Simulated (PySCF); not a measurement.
**Pt(PH3)2(C2F4) (F[C]1(F)=[C](F)(F)->[Pt]<-1(<-[PH3])<-[PH3], C2H6F4P2Pt): shieldings with and without spin–orbit coupling**

Geometry (Å), atoms numbered from 1 in this order:
```xyz
15

Pt   -0.051   -0.044    0.000
P     2.259    0.320   -0.022
H     3.015   -0.343    0.980
H     2.923    1.577    0.062
H     2.962   -0.172   -1.153
P    -0.893    2.131    0.065
H    -0.622    2.958    1.190
H    -2.299    2.325    0.030
H    -0.552    3.080   -0.939
C    -0.347   -2.075   -0.034
F    -0.012   -2.793    1.049
F    -0.028   -2.760   -1.144
C    -1.616   -1.367   -0.014
F    -2.380   -1.477    1.084
F    -2.391   -1.437   -1.108
```

Level of theory for the GIAO shieldings: PBE0/pcSseg-1 (x2c-TZVPall-2c with s functions decontracted on Pt, pcSseg-1 with s functions decontracted on P), isolated molecule, finite nuclei, structure from PBE0-D3(BJ)/def2-SVP (PySCF 2.14.0).

Equivalent atoms are averaged.

Isotropic shieldings, scalar-relativistic X2C:
```tsv
atoms	σ (ppm)
Pt1	3830
P2/P6	505.5
F11/F12/F14/F15	304.4
C10/C13	58.8
H3/H4/H5/H7/H8/H9	27.26
```

Q: What does spin–orbit coupling add to each value?

A: 
```json
{"atoms": "Pt1", "place against the nearest atom past Zn": "itself", "spin change": "+4430", "σ, full (ppm)": "8259"}
{"atoms": "P2/P6", "place against the nearest atom past Zn": "bonded", "spin change": "+22.9", "σ, full (ppm)": "528.3"}
{"atoms": "F11/F12/F14/F15", "place against the nearest atom past Zn": "2 bonds away", "spin change": "+3.1", "σ, full (ppm)": "307.5"}
{"atoms": "C10/C13", "place against the nearest atom past Zn": "bonded", "spin change": "+12.9", "σ, full (ppm)": "71.7"}
{"atoms": "H3/H4/H5/H7/H8/H9", "place against the nearest atom past Zn": "2 bonds away", "spin change": "-0.18", "σ, full (ppm)": "27.09"}
```

Spin change: spin–orbit X2C less spin-free X2C; at a heavy nucleus it also holds the spin-dependent field terms, which shield all compounds of the element alike (a few ppm at F already). Among H and C the largest spin change is at C10/C13 (bonded): shielded by 12.9 ppm, so its chemical shift falls against a spin-free estimate.

Q: How much does spin–orbit coupling lower the total energy, and what happens to the HOMO–LUMO gap?

A: With screened-nuclear spin–orbit coupling the energy falls by 468.2 eV, nearly all of it in the cores of the heavy atoms; the gap goes from 5.33 to 5.29 eV.

Cost: of two timed runs behind this (inputs of 15 atoms), the shorter took 4.3 min of wall time and the longer 17 min, on one thread of Arm Neoverse V1. The hosts were shared with other jobs.
